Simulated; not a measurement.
Species: Os2+. Configuration: [Xe] 4f14 5d6. Calculated with a radial shooting solver on a logarithmic mesh with Libxc functionals: scalar-relativistic Kohn-Sham, PW91, spin-polarised, spherical densities, finite nucleus; open shells are filled with parallel spins first (spin-orbit coupling, left out, can overturn this in heavy ions); Fermi nuclear charge, rms radius 5.4126 fm.

Normalised radial functions P(r) = r R(r), r in bohr:

```
   r/bohr * 5s down, o 4f up (the largest magnitude, 1.35, reaches the edge; | marks zero, & curves that meet)
0.0008955                             o*
 0.001204                             o *
 0.001632                             o *
 0.002194                             o *
 0.002973                             o  *
  0.00403                             o  *
 0.005418                             o   *
 0.007342                             o   *
 0.009951                             o   *
  0.01338                             o  *
  0.01813                             o*
  0.02438                            *o
  0.03304                         *   o
  0.04478                       *     o
   0.0602                        *    |o
  0.08159                            *| o
   0.1106                             |    o*
   0.1487                             |        *o
   0.2015                             |  *            o
   0.2709                     *       |                      o
   0.3671                *            |                          o
   0.4975                            *|                         o
   0.6689                             |               *    o
   0.9066                             |            o          *
    1.219                             |      o          *
    1.652                             |  o    *
    2.239                             |o*
     3.01                             &
    4.079                             &
    5.529                             &
    7.433                             &
```

5s down: eigenvalue -107.61 eV, 4 radial nodes at r = 0.0210, 0.0840, 0.218, 0.509 bohr, <r> = 1.00 bohr, 90 % of the charge inside 1.44 bohr. 4f up: eigenvalue -69.208 eV, 0 radial nodes, <r> = 0.558 bohr, 90 % of the charge inside 0.912 bohr.

Timing: the run behind this needed 0.3 s on one thread (processor not recorded).
